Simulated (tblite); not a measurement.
C₃H₇F₃Si₂.
Atom-mapped SMILES: `[F:1][C:2]([F:3])([F:4])[SiH:5]1[CH2:6][SiH2:7][CH2:8]1` (hydrogens: H9 on Si5; H10, H11 on C6; H12, H13 on Si7; H14, H15 on C8)

Computed with GFN2-xTB (tblite), gas phase: L-BFGS steps from a force-field or distance-geometry start until the largest atomic force falls under 0.01 eV/Å.

Step 16: E = -751.3021 eV
```
atom  x, y, z in Å  |  force x, y, z in eV/Å
F1      2.0373    0.9833   -1.3844    0.022  -0.016   0.052
C2      1.9268    0.2803   -0.2352    0.034  -0.003   0.012
F3      3.1297   -0.3038   -0.0419   -0.091  -0.060  -0.066
F4      1.8177    1.1989    0.7504   -0.003   0.018  -0.059
Si5     0.4299   -0.9832   -0.2657    0.059  -0.051   0.002
C6     -0.9836   -0.1258   -1.2277    0.119  -0.068  -0.008
Si7    -1.4577    0.8405    0.3789   -0.080   0.071   0.007
C8     -0.5676   -0.5962    1.3181    0.103  -0.071  -0.035
H9      1.0625   -2.2583   -0.6215   -0.096   0.066   0.034
H10    -0.7337    0.4159   -2.1347   -0.037   0.053   0.066
H11    -1.7614   -0.8458   -1.4795    0.067   0.061  -0.056
H12    -2.8744    1.0567    0.6506   -0.110  -0.107  -0.006
H13    -0.7630    2.1187    0.4992    0.020   0.003  -0.003
H14    -0.0204   -0.3576    2.2239   -0.024   0.016  -0.002
H15    -1.2465   -1.4157    1.5476    0.016   0.087   0.064
```

Step 17: E = -751.3059 eV
```
atom  x, y, z in Å  |  force x, y, z in eV/Å
F1      2.0366    0.9792   -1.3884    0.054  -0.001   0.073
C2      1.9296    0.2790   -0.2371   -0.088  -0.070   0.009
F3      3.1264   -0.3137   -0.0450   -0.023  -0.043  -0.071
F4      1.8231    1.1959    0.7497    0.014   0.044  -0.068
Si5     0.4307   -0.9846   -0.2653    0.013  -0.005   0.031
C6     -0.9829   -0.1242   -1.2268    0.138  -0.054   0.030
Si7    -1.4650    0.8445    0.3810   -0.015  -0.044  -0.033
C8     -0.5695   -0.5948    1.3187    0.117  -0.023  -0.059
H9      1.0664   -2.2576   -0.6250   -0.105   0.069   0.040
H10    -0.7236    0.4227   -2.1278   -0.059   0.046   0.050
H11    -1.7556   -0.8468   -1.4878    0.063   0.092  -0.052
H12    -2.8830    1.0467    0.6544   -0.111  -0.092  -0.007
H13    -0.7717    2.1242    0.5007    0.006  -0.008  -0.002
H14    -0.0202   -0.3488    2.2214   -0.021   0.003   0.004
H15    -1.2459   -1.4139    1.5555    0.016   0.085   0.055
```

Step 18: E = -751.3102 eV
```
atom  x, y, z in Å  |  force x, y, z in eV/Å
F1      2.0367    0.9738   -1.3916    0.075   0.015   0.069
C2      1.9316    0.2759   -0.2391   -0.177  -0.110   0.003
F3      3.1223   -0.3262   -0.0504    0.046  -0.032  -0.061
F4      1.8300    1.1929    0.7474    0.029   0.060  -0.060
Si5     0.4318   -0.9866   -0.2640   -0.033   0.052   0.057
C6     -0.9794   -0.1233   -1.2253    0.115  -0.009   0.058
Si7    -1.4740    0.8480    0.3827    0.048  -0.156  -0.062
C8     -0.5698   -0.5934    1.3186    0.091   0.047  -0.052
H9      1.0696   -2.2548   -0.6287   -0.097   0.034   0.038
H10    -0.7123    0.4314   -2.1188   -0.064   0.042   0.023
H11    -1.7476   -0.8458   -1.4990    0.052   0.105  -0.044
H12    -2.8951    1.0334    0.6592   -0.079  -0.081  -0.017
H13    -0.7830    2.1307    0.5026   -0.018  -0.032  -0.003
H14    -0.0204   -0.3379    2.2184   -0.003  -0.008   0.014
H15    -1.2448   -1.4101    1.5661    0.016   0.073   0.038
```

**Question.** Estimate the geometry and energy of step 19. (The exact step hangs on the optimiser's Hessian estimate; all steps are aligned on step 18, rigid shifts and turns removed.)

**Answer.** E = -751.3147 eV, largest force 0.242 eV/Å
```
atom  x, y, z in Å  |  force x, y, z in eV/Å
F1      2.0383    0.9677   -1.3935    0.071   0.022   0.039
C2      1.9315    0.2710   -0.2411   -0.178  -0.101  -0.003
F3      3.1177   -0.3405   -0.0577    0.082  -0.025  -0.039
F4      1.8383    1.1904    0.7434    0.032   0.055  -0.038
Si5     0.4322   -0.9885   -0.2616   -0.060   0.094   0.071
C6     -0.9735   -0.1224   -1.2230    0.053   0.049   0.055
Si7    -1.4835    0.8496    0.3835    0.078  -0.218  -0.069
C8     -0.5686   -0.5915    1.3181    0.033   0.107  -0.008
H9      1.0709   -2.2507   -0.6319   -0.078  -0.026   0.029
H10    -0.7009    0.4420   -2.1080   -0.051   0.044  -0.011
H11    -1.7376   -0.8427   -1.5122    0.033   0.102  -0.033
H12    -2.9095    1.0167    0.6639   -0.012  -0.074  -0.034
H13    -0.7961    2.1370    0.5046   -0.051  -0.072  -0.005
H14    -0.0205   -0.3258    2.2152    0.027  -0.011   0.030
H15    -1.2430   -1.4043    1.5785    0.018   0.053   0.016
```

The energy changes by -0.0046 eV. The first-order estimate −F·Δx gives -0.0063 eV and the mean of the old and new forces, exact on a quadratic surface, -0.0045 eV. The step makes an angle of 73° with the force vector and moves no atom by more than 0.023 Å.

What follows is the cost of the whole relaxation. Hardware: one thread, AMD EPYC 9R45 (x86_64), no GPU (shared host). Cost: 0.81 s.
